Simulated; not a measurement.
Basis-set extrapolation for C$_{2}$H$_{4}$F$_{2}$Si, SMILES `C=C[SiH](F)F` (PBE0-D4/def2-TZVP geometry, frozen core). Multiplicity 1, RHF reference.

```json
{"": "HF", "def2-TZVPP": "-566.136500", "def2-QZVPP": "-566.159212"}
{"": "MP2 correlation", "def2-TZVPP": "-0.934733", "def2-QZVPP": "-1.013969"}
{"": "CCSD(T) correlation", "def2-TZVPP": "-0.996278", "def2-QZVPP": "not run"}
```

Energies in hartree. Use E(X) = E(∞) + A·exp(−7.88·√X) for Hartree–Fock and E(X) = E(∞) + B·X^(−2.97) for correlation, with X = 3 and 4, and add CCSD(T) minus MP2 of the smaller set to the MP2 limit.

Task: What is the CCSD(T) energy at the basis-set limit?

Result: HF limit: -566.159212 + (-0.022712) × 0.13774 = -566.16234. MP2 limit: -1.013969 + (-0.079236) × 0.74074 = -1.07266. Higher-order term: -0.996278 − (-0.934733) = -0.06154. Total: -567.29654 hartree, 430.0 kJ/mol below CCSD(T)/def2-TZVPP.

Wall-clock times of runs on this molecule (9 atoms): PBE0-D4/def2-TZVPP single point, 4.4 s; MP2/def2-QZVPP single point, 32 s; PBE0-D4/def2-TZVP relaxation, 66 s; CCSD(T)/def2-TZVPP single point, 3.7 min. They ran on 2 threads (processor not recorded). The program was a development build.
